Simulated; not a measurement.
`C#[C][Ge]([CH3])([F])[F]` + `B1CBO1` → `C#[C][GeH]([CH3])[F]` + `FB1CBO1`  (redistribution)

Isolated molecules relaxed with PBE0-D4/def2-TZVP; ΔE leaves out vibrations. CBS: MP2 limit from def2 TZ/QZ plus the TZ coupled-cluster correction, frozen cores. DFT in def2-TZVPP. B3LYP here is the variant with VWN-RPA as its local correlation; programs differ in this. For Ge outer-core shells are correlated without core-valence functions, which leaves a few kJ/mol of doubt a bond. Scalar relativity is left out up to krypton.

| level | ΔE (kcal/mol) | difference from CCSD(T)/CBS |
| --- | --- | --- |
| revPBE-D4 | -17.0 | 0.5 |
| B3LYP-D4 | -18.1 | -0.6 |
| r2SCANh-D4 | -17.9 | -0.4 |
| r2SCAN0-D4 | -18.4 | -0.9 |
| B2PLYP | -17.6 | -0.1 |
| PBE-QIDH | -18.2 | -0.7 |
| revPBE | -17.4 | 0.1 |
| r2SCAN | -17.6 | -0.1 |
| PBE0 | -18.6 | -1.1 |
| B3LYP | -18.3 | -0.8 |
| r2SCAN0 | -18.5 | -1.0 |
| BHLYP | -18.9 | -1.4 |
| RPA@PBE/def2-TZVPP | -17.1 | 0.4 |
| SCS-MP2/def2-QZVPP | -16.7 | 0.8 |
| HF/CBS(def2) | -18.6 | -1.1 |
| CCSD/CBS(def2) | -17.9 | -0.4 |
| CCSD(T)/CBS | -17.5 | 0 |

Largest T1 diagnostic among the species: 0.014.

From BLYP to BHLYP (50 % exact exchange), in def2-TZVPP and without D4, ΔE moves by −1.2 kcal/mol. Leaving LDA and LC-ωPBE aside and taking each functional with its dispersion term where it has one, the values, not all of them listed here, spread over 1.8 kcal/mol, from B97M-V to revPBE-D4. LDA lies −2.3 kcal/mol from PBE without D4.

CCSD(T)/CBS has its own doubt, a few kJ/mol and more with outer-core shells, so smaller differences from it don't rank the levels.

Wall-clock times of runs on species here (8 to 10 atoms): revPBE-D4/def2-TZVPP single point (4 runs), 1.7 to 2.2 s each; B3LYP-D4/def2-TZVPP single point (4 runs), 2.9 to 5.5 s each; B97M-V/def2-TZVPP single point (4 runs), 6.5 to 9.5 s each; CCSD(T)/def2-TZVPP single point (4 runs), 15 s to 5 min each. They ran on 2 to 4 threads of Arm Neoverse V1 or Arm Neoverse V2. The hosts were shared, so the times are rough. The program was a development build.
